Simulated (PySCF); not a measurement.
A table of computed properties in which two entries of one column were swapped by mistake.

| no. | species (SMILES) | level of the electronic properties | smallest rotational constant | dipole moment | HOMO–LUMO gap | HOMO energy |
| --- | --- | --- | --- | --- | --- | --- |
| 1 | C#C[Si@]1(C)C[C@@H](COC)C1 | PBE0/pcSseg-1 | 0.582 GHz | 1.58 D | 7.55 eV | -7.34 eV |
| 2 | C#CC1([SiH2]O[SiH2]O)C=C1 | PBE0/pcSseg-1 | 1.511 GHz | 2.39 D | 6.89 eV | -7.18 eV |
| 3 | CN(C)[SiH2]Cl | PBE0/pcSseg-1 | 0.504 GHz | 2.15 D | 7.21 eV | -6.59 eV |
| 4 | CSCP1(=O)CCC1 | PBE0/pcSseg-1 | 0.854 GHz | 2.80 D | 7.10 eV | -6.45 eV |
| 5 | CC1CC(=CCC#N)C1 | PBE0/pcSseg-1 | 0.721 GHz | 4.45 D | 7.17 eV | -7.37 eV |
| 6 | C#C[C@@](C)(CCC)N[SiH3] | PBE0/pcSseg-1 | 0.742 GHz | 0.80 D | 7.54 eV | -6.84 eV |

Geometries and rotational constants: GFN2-xTB. All species are isolated and taken at one optimised geometry, non-relativistic unless stated. Electronic properties by PySCF.

The conformers computed, where there is a choice (atom-mapped SMILES and torsion angles):
- `[CH:1]#[C:2][Si@:3]1([CH3:4])[CH2:5][C@@H:6]([CH2:7][O:8][CH3:9])[CH2:10]1`: C5–C6–C7–O8 55°, C6–C7–O8–C9 180°
- `[CH:1]#[C:2][C:3]1([SiH2:4][O:5][SiH2:6][OH:7])[CH:8]=[CH:9]1`: C2–C3–Si4–O5 179°, C3–Si4–O5–Si6 176°, Si4–O5–Si6–O7 -9°, H–O7–Si6–O5 180°
- `[CH3:1][N:2]([CH3:3])[SiH2:4][Cl:5]`: C1–N2–Si4–Cl5 167°
- `[CH3:1][S:2][CH2:3][P:4]1(=[O:5])[CH2:6][CH2:7][CH2:8]1`: C1–S2–C3–P4 77°, S2–C3–P4–O5 -72°
- `[CH3:1][CH:2]1[CH2:3][C:4](=[CH:5][CH2:6][C:7]#[N:8])[CH2:9]1`: C4–C5–C6–C7 -106°
- `[CH:1]#[C:2][C@@:3]([CH3:4])([CH2:5][CH2:6][CH3:7])[NH:8][SiH3:9]`: C2–C3–C5–C6 64°, C3–C5–C6–C7 -178°, C2–C3–N8–Si9 167°

Problem. Which two entries changed places?

Solution. The smallest rotational constant of rows 2 and 3. The true values are 0.504 GHz for `C#CC1([SiH2]O[SiH2]O)C=C1` (17 atoms, 82 electrons) and 1.511 GHz for `CN(C)[SiH2]Cl` (13 atoms, 58 electrons), the smallest and the largest in that column.

Problem. Restore the column in rising order.

Solution. row 2: 0.504 GHz, row 1: 0.582 GHz, row 5: 0.721 GHz, row 6: 0.742 GHz, row 4: 0.854 GHz, row 3: 1.511 GHz.

Problem. Give the restored column in cm⁻¹.

Solution. row 1: 0.0194 cm⁻¹, row 2: 0.0168 cm⁻¹, row 3: 0.0504 cm⁻¹, row 4: 0.0285 cm⁻¹, row 5: 0.0240 cm⁻¹, row 6: 0.0247 cm⁻¹.

Timing: 6 timed runs behind this (PBE0/pcSseg-1 NMR shielding; inputs of 13 to 24 atoms) needed 22 s to 2.6 min of wall time each (median 98 s), on one thread of various Arm Neoverse and Intel Xeon processors (where recorded). Some hosts were shared with other jobs, which can slow a run.
